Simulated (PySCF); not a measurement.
# Correlation energy of Po⁶⁹⁺ (polonium, charge +69)

[Ne] 3s2 3p3, high-spin 4S determinant. Computed with PySCF 2.14 in an uncontracted even-tempered set (17 s from 22 bohr⁻², ratio 2.5; 12 p from 29 bohr⁻², ratio 2.5; 4 d from 110 bohr⁻², ratio 2.7; 4 f from 160 bohr⁻², ratio 2.7), with scalar relativity by spin-free X2C-1e. Frozen: 1s2; 13 electrons correlated; the 17 highest virtual orbitals of each spin left out.

| level | correlation energy (mhartree) |
| --- | --- |
| CCSD | -579.94 |
| (T) | -0.33 |
| CCSD(T) | -580.27 |

Diagnostics: T1 = 9.2e-05, D1 = 0.0003, largest double amplitude 0.012.

**Question.** Is a single reference adequate?

**Answer.** Yes, within this model without spin-orbit coupling: T1 lies below 0.03 and no double amplitude reaches 0.07.

At this charge the one-electron X2C treatment keeps the bare 1/r₁₂, with no two-electron picture change or Breit term. The effect here is smaller than on the frozen 1s shell; and a scalar Hamiltonian misses the large spin-orbit splitting of the p shells.

Spin-orbit coupling is strong in this species, so the high-spin LS determinant is a model state.
